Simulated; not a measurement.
All-electron atom: He+ in 1s0.75 2s0.25 (fractional occupations, a model configuration). All-electron calculation, non-relativistic Kohn-Sham, OLYP, spin-unpolarised, spherical densities, point nucleus; without spin polarisation the odd electron is poorly described. Program: a radial shooting solver on a logarithmic mesh with Libxc functionals.

Radial electron density D(r) = 4 pi r^2 rho(r):

```
   r/bohr * D(r) (the largest magnitude, 0.822, reaches the edge; | marks zero)
  0.03367 | *
  0.03706 | *
   0.0408 | *
  0.04491 |  *
  0.04983 |  *
  0.05485 |   *
  0.06038 |    *
  0.06646 |     *
  0.07375 |      *
  0.08118 |       *
  0.08936 |        *
  0.09836 |          *
   0.1091 |            *
   0.1201 |              *
   0.1322 |                *
   0.1456 |                   *
   0.1615 |                      *
   0.1778 |                         *
   0.1957 |                            *
   0.2154 |                                *
   0.2371 |                                   *
   0.2631 |                                       *
   0.2896 |                                           *
   0.3188 |                                              *
   0.3509 |                                                 *
   0.3894 |                                                    *
   0.4286 |                                                     *
   0.4718 |                                                      *
   0.5194 |                                                      *
   0.5763 |                                                    *
   0.6344 |                                                  *
   0.6983 |                                               *
   0.7686 |                                          *
   0.8529 |                                     *
   0.9388 |                               *
    1.033 |                          *
    1.138 |                     *
    1.262 |                *
    1.389 |            *
    1.529 |         *
    1.684 |       *
    1.853 |      *
    2.056 |     *
    2.263 |     *
    2.491 |     *
    2.743 |     *
    3.043 |    *
     3.35 |    *
    3.687 |   *
    4.059 |   *
    4.504 |  *
    4.957 | *
    5.457 |*
    6.007 |*
    6.665 |*
    7.337 *
    8.076 *
     8.89 *
    9.864 *
```

D(r) has 2 maxima, at r = 0.487, 2.70 bohr, and minima at 2.37 bohr, inside which lie 0.80 electrons.

Cost: the run behind this took 0.04 s on one thread of Arm Neoverse V2. The host was shared with other jobs, which can slow a run.
